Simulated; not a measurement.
A set of 12 reactions (ligand exchange), with CCSD(T)/CBS values in kJ/mol:

```csv
reaction,ΔE
`N[SiH](O)O` + H₂S → `N[SiH](O)S` + H₂O,47.6
`CB(O)S` + CH₃OH → `COB(C)S` + H₂O,-12.2
`F[Si](F)(F)[SiH3]` + `O=C([SiH3])S` → `O=C([SiH3])S[SiH3]` + `F[SiH](F)F`,-72.7
`C=C[SiH2]N` + `O=CO` → `N[SiH2]OC=O` + `C=C`,-97.9
`[F][Al]([F])[SiH3]` + `[AlH2][SH]` → `[F][Al]([F])[S][AlH2]` + SiH₄,-126.7
`BC(F)Br` + `FC1N[SiH2]1` → `BN1[SiH2]C1F` + `FCBr`,-108.0
`[AlH2][AlH][SeH]` + `N=C=CO` → `N=C=C[O][AlH2]` + `[AlH2][SeH]`,-137.4
`[CH3][SnH2][C]#N` + `CCO` → `CC[O][SnH2][CH3]` + `C#N`,10.4
`NB(S)[SiH2][SiH3]` + `NCF` → `FCN[SiH2][SiH3]` + `NBS`,-46.1
`F/C=C(\[SiH3])CF` + HCl → `[SiH3]Cl` + `F/C=C\CF`,-90.5
`[SiH3][SiH2][S][GeH3]` + `C#CN` → `C#CN[SiH3]` + `[SiH3][S][GeH3]`,-47.2
`BOCO[SiH3]` + `OB(O)F` → `OB(F)O[SiH3]` + `BOCO`,-5.6
```

Program: an electronic-structure code. Geometries: PBE0-D4/def2-TZVP. ΔE: electronic, gas phase. CCSD(T)/CBS adds triple-zeta CCSD(T) − MP2 to the extrapolated MP2 energy (def2 sets, frozen cores). This one scheme is used for every species. Double bonds are as drawn, so ΔE can hold a change between cis and trans. Functionals use def2-TZVPP. B3LYP here is the variant with VWN-RPA as its local correlation; programs differ in this. def2 core potentials past Kr. For Br, Ge, Se, Sn outer-core shells are correlated without core-valence functions, which leaves a few kJ/mol of doubt a bond. Scalar relativity is left out up to krypton. One conformer a species, not always the lowest. Close contacts that the SMILES don't draw, and that count in the energies: Al···F 1.99 Å in `[F][Al]([F])[S][AlH2]`; Br···B 2.28 Å in `BC(F)Br`.

**Question.** Give the mean, mean absolute and largest difference (level minus CCSD(T)/CBS, kJ/mol) for: PBE-D4, r2SCAN-D4, B2PLYP, PBE, PBE0, B3LYP, HF/def2-TZVPP, CCSD/def2-TZVPP, CCSD(T)/def2-TZVPP, HF/def2-QZVPP, MP2/def2-QZVPP, SCS-MP2/def2-QZVPP, MP2/CBS(def2), CCSD/CBS(def2). (Estimate.)

**Answer.** Computed: 
```
             level  mean  mean absolute  largest
            PBE-D4  10.5           12.1     20.9
         r2SCAN-D4   2.9            3.5      8.9
            B2PLYP  -0.3            4.6     -8.0
               PBE  11.0           12.1     21.3
              PBE0   7.9            9.3     18.0
             B3LYP   2.5            6.4     16.2
     HF/def2-TZVPP  -5.7           13.8    -30.5
   CCSD/def2-TZVPP   0.9            3.7     -8.1
CCSD(T)/def2-TZVPP   1.6            2.2      6.6
     HF/def2-QZVPP  -6.5           14.3    -30.7
    MP2/def2-QZVPP  -4.3            4.7    -13.1
SCS-MP2/def2-QZVPP  -4.6            5.7    -12.3
     MP2/CBS(def2)  -4.7            4.9    -12.6
    CCSD/CBS(def2)  -0.7            2.3     -5.2
```

The largest T1 diagnostic in the set is 0.017, for `O=C([SiH3])S` (customary mark 0.02).

CCSD(T)/CBS is a level of theory with its own doubt, and the functionals carry their triple-zeta basis error, so these figures describe this set and don't rank the functionals.

Wall-clock times of runs on species here (2 to 15 atoms): PBE-D4/def2-TZVPP single point (47 runs), 0.2 to 16 s each on 2 to 4 threads, plus one NVIDIA H100 GPU for one of the runs; PBE0-D4/def2-TZVPP single point (47 runs), 0.2 to 16 s each on 2 to 4 threads, plus one NVIDIA H100 GPU for one of the runs; CCSD(T)/def2-QZVPP single point (12 runs), 0.95 s to 8 min each on 2 threads, plus one NVIDIA H100 GPU for 2 of the runs; MP2/def2-QZVPP single point (35 runs), 5.5 to 51 s each on 2 to 4 threads, plus one NVIDIA H100 GPU for one of the runs; CCSD(T)/def2-TZVPP single point (47 runs), 0.25 s to 6.2 min each on 2 to 4 threads, plus one NVIDIA H100 GPU for 2 of the runs; PBE0-D4/def2-TZVP vibrational analysis (39 runs), 0.8 s to 5.3 min each on 2 to 4 threads. They ran on various AMD EPYC, Arm Neoverse and Intel Xeon processors (where recorded). Some hosts and some GPUs were shared, and the program was a development build.
